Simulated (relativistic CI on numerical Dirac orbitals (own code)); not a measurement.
**Cf2+: what numerical and physical settings do to a radial Dirac CI calculation**

Reference input:

```
atom Cf  Z=98  charge=2  electrons=96
nucleus A=251  rms_radius_fm=5.8435
hamiltonian dirac-coulomb  breit=on  qed=on  c_scale=1
orbitals kli  potential=per-configuration
slater_scale 1
correlation none
mixing on
grid step=0.0125 r_max=86.5
scf mixing=0.4 start=green max_iterations=150 tolerance=2e-08 node_fill=0.05
configurations
  [Rn] 5f10
  [Xe] 4f14 5d10 5f12 6s2 6p4
end
```

Computed lowest total energy -32977.58576 Ha, first excitation 8704.4 cm⁻¹, 31 SCF steps. Runs with settings changed; * marks those that are bad on purpose:

| Changed | Outcome | Lowest level | ΔE (Ha) | First excitation (cm⁻¹) | SCF steps | Message |
| --- | --- | --- | --- | --- | --- | --- |
| SCF tolerance 1e-06 | converged | 5f¹⁰6p⁶ ⁵I8 | 1.26e-07 | 8704.4 | 24 |  |
| iteration limit 20, start potential previous | converged | 5f¹⁰6p⁶ ⁵I8 | 9.46e-10 | 8704.4 | 26 |  |
| grid step 0.008 | converged | 5f¹⁰6p⁶ ⁵I8 | -0.000192 | 8704.4 | 28 |  |
| nuclear radius 7.5965 fm, iteration limit 30 | converged | 5f¹⁰6p⁶ ⁵I8 | 14.1 | 8707.5 | 31 |  |
| end of the grid at 21.62 bohr * | converged | 5f¹⁰6p⁶ ⁵I8 | -3.78e-09 | 8704.4 | 30 |  |
| charge 1 * | refused |  |  |  | 0 | configuration [Rn] 5f10 has 96 electrons, the ion has 97 |

With so few configurations and no correlation, terms lie too far apart (by 10 to 50 % near neutrality), their order can be wrong, and levels of other configurations are missing.
